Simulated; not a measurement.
```yaml
crystal:
  periodic: [false, false, false]
  atoms:
    - {symbol: Hf, position_ang: [0.427604, -0.160720, 0.240026]}
    - {symbol: C, position_ang: [0.310303, 0.432318, 2.321693]}
    - {symbol: C, position_ang: [0.425128, -0.777596, 2.664922]}
    - {symbol: C, position_ang: [-0.813472, -1.525600, 1.643024]}
    - {symbol: C, position_ang: [-1.730051, -0.209114, 1.516674]}
    - {symbol: C, position_ang: [-0.788123, 0.968786, 1.876608]}
    - {symbol: H, position_ang: [1.072244, 1.185696, 2.591674]}
    - {symbol: H, position_ang: [1.036143, -1.493381, 2.913244]}
    - {symbol: H, position_ang: [-1.089924, -2.358518, 1.375241]}
    - {symbol: H, position_ang: [-2.545361, -0.395637, 1.294123]}
    - {symbol: H, position_ang: [-1.254148, 1.880843, 1.975302]}
    - {symbol: C, position_ang: [0.670560, -0.377620, -2.462410]}
    - {symbol: C, position_ang: [-0.214881, 1.076950, -2.290326]}
    - {symbol: C, position_ang: [-1.464547, 0.295744, -1.535862]}
    - {symbol: C, position_ang: [-1.487055, -1.115640, -1.555081]}
    - {symbol: C, position_ang: [-0.126010, -1.120638, -2.396357]}
    - {symbol: H, position_ang: [1.275111, -0.259602, -3.018586]}
    - {symbol: H, position_ang: [0.124606, 1.933274, -2.468951]}
    - {symbol: H, position_ang: [-1.969896, 1.059426, -1.329455]}
    - {symbol: H, position_ang: [-2.234341, -1.739753, -1.406967]}
    - {symbol: H, position_ang: [0.013045, -2.469790, -2.178883]}
    - {symbol: C, position_ang: [2.020660, 1.611824, -0.235826]}
    - {symbol: H, position_ang: [2.428206, 1.495186, -0.955508]}
    - {symbol: H, position_ang: [2.499136, 1.104229, 0.755181]}
    - {symbol: H, position_ang: [1.385090, 2.388874, 0.384903]}
    - {symbol: H, position_ang: [1.409746, -1.769467, -0.042980]}
basis:
  gaussian: {orbitals: def2-mTZVP, nuclear_model: gaussian}
total_charge: -1
magnetization: {spin_polarized: true, initial_magnetization: 1}
hamiltonian: {xc: {name: PBE-QIDH}}
output: {forces: true}
```

```sh
$ dft run in.yaml --threads 2 --pin off --events-out ev --progress --plain --max-ram 22528MiB --backend cuda --devices 0, --max-vram 18GiB
```

Shortened log:

```
Functional definition: PBE-QIDH
2834 factors; integrals over basis functions are off by at most 1.3e-3 eV
mean field evaluation 1: about -12868.9469 eV, gradient 4.9e1 eV
mean field evaluation 2: about -12869.4663 eV, gradient 4.9e1 eV
mean field evaluation 4: about -12881.2028 eV, gradient 7.3e0 eV
mean field evaluation 8: about -12881.5419 eV, gradient 8.7e-1 eV
mean field evaluation 16: about -12881.5618 eV, gradient 1.1e-1 eV
mean field evaluation 32: about -12881.5645 eV, gradient 1.6e-3 eV
mean field evaluation 64: about -12881.5260 eV, gradient 7.3e-1 eV
mean field -12881.56452886 eV, -473.3887649975 hartree, gradient 7.3e-6 eV, S^2 0.834494; 4 other end points of the search recorded, 0 dependent functions left out
11 core orbitals not correlated: weight in the atoms' cores, before any rotation towards them, 1.000 or more for the frozen orbitals, at most 0.000 for the correlated occupied ones
reference -12881.56454777 eV, -473.3887656925 hartree; 36, 35 occupied and 240, 241 virtual orbitals, 2834 factors
second order -57.26059562 eV of doubles, -0.00000000 eV of singles
Total energy: -12900.65141298 eV, -474.0901950514 hartree
Atom 0 at     0.427604    -0.160720     0.240026 Å, force    -1.466143    -0.799538    -6.428851 eV/Å
Atom 1 at     0.310303     0.432318     2.321693 Å, force     5.098537     8.384314     5.156216 eV/Å
Atom 2 at     0.425128    -0.777596     2.664922 Å, force    -5.581063    -7.661718    -3.952159 eV/Å
Atom 3 at    -0.813472    -1.525600     1.643024 Å, force     2.482738    14.712194     5.355815 eV/Å
Atom 4 at    -1.730051    -0.209114     1.516674 Å, force    18.963205     0.704517     4.590586 eV/Å
Atom 5 at    -0.788123     0.968786     1.876608 Å, force    -8.146818    -3.305735    -2.844471 eV/Å
Atom 6 at     1.072244     1.185696     2.591674 Å, force    -0.046376    -0.464487     0.206923 eV/Å
Atom 7 at     1.036143    -1.493381     2.913244 Å, force     4.214652    -2.701934     1.576127 eV/Å
Atom 8 at    -1.089924    -2.358518     1.375241 Å, force    -2.582112    -8.977942    -1.971818 eV/Å
Atom 9 at    -2.545361    -0.395637     1.294123 Å, force   -14.259839    -1.722622    -4.315554 eV/Å
Atom 10 at    -1.254148     1.880843     1.975302 Å, force     0.120048     2.223796    -0.059014 eV/Å
Atom 11 at     0.670560    -0.377620    -2.462410 Å, force     2.803460    21.491137     7.577135 eV/Å
Atom 12 at    -0.214881     1.076950    -2.290326 Å, force    -4.378467   -14.838335     4.725525 eV/Å
Atom 13 at    -1.464547     0.295744    -1.535862 Å, force     6.429126    -0.877415    -3.766423 eV/Å
Atom 14 at    -1.487055    -1.115640    -1.555081 Å, force     7.845023     8.224548    -2.921135 eV/Å
Atom 15 at    -0.126010    -1.120638    -2.396357 Å, force   -21.868267   -29.171409     6.693291 eV/Å
Atom 16 at     1.275111    -0.259602    -3.018586 Å, force    15.300930     2.120260   -11.811871 eV/Å
Atom 17 at     0.124606     1.933274    -2.468951 Å, force     2.427586     7.408066    -0.785185 eV/Å
Atom 18 at    -1.969896     1.059426    -1.329455 Å, force    -5.810477     5.259099     2.606297 eV/Å
Atom 19 at    -2.234341    -1.739753    -1.406967 Å, force    -2.870844    -3.074587     0.539453 eV/Å
Atom 20 at     0.013045    -2.469790    -2.178883 Å, force     0.672906     3.394997    -1.814240 eV/Å
Atom 21 at     2.020660     1.611824    -0.235826 Å, force   -10.611455     0.570388    22.491042 eV/Å
Atom 22 at     2.428206     1.495186    -0.955508 Å, force     9.146398    -1.353684   -16.298440 eV/Å
Atom 23 at     2.499136     1.104229     0.755181 Å, force     0.266127     1.046487    -2.363152 eV/Å
Atom 24 at     1.385090     2.388874     0.384903 Å, force     1.579007    -0.572291    -2.720872 eV/Å
Atom 25 at     1.409746    -1.769467    -0.042980 Å, force     0.272119    -0.018104     0.534776 eV/Å
Dipole moment:    -0.528182     0.135889     0.234096 e Å
```

Run time 13 s (2 threads of AMD EPYC 7R13 on a shared host and a share (18 GiB) of an NVIDIA H100 80GB HBM3), peak host memory 2.6 GiB.

In the def2 sets Hf takes a core potential; there is no spin–orbit coupling. Correlated methods freeze 11 core orbitals; core or outer-core shells of Hf are correlated, in sets that lack core-valence functions. The highest occupied level of an anion often lies above zero with these methods, and sets without diffuse functions describe the outer electron poorly. The charge -1 doublet is spin-contaminated (final ⟨S²⟩ up to 0.83, 0.75 for a pure state).

The dipole of an ion depends on the origin.
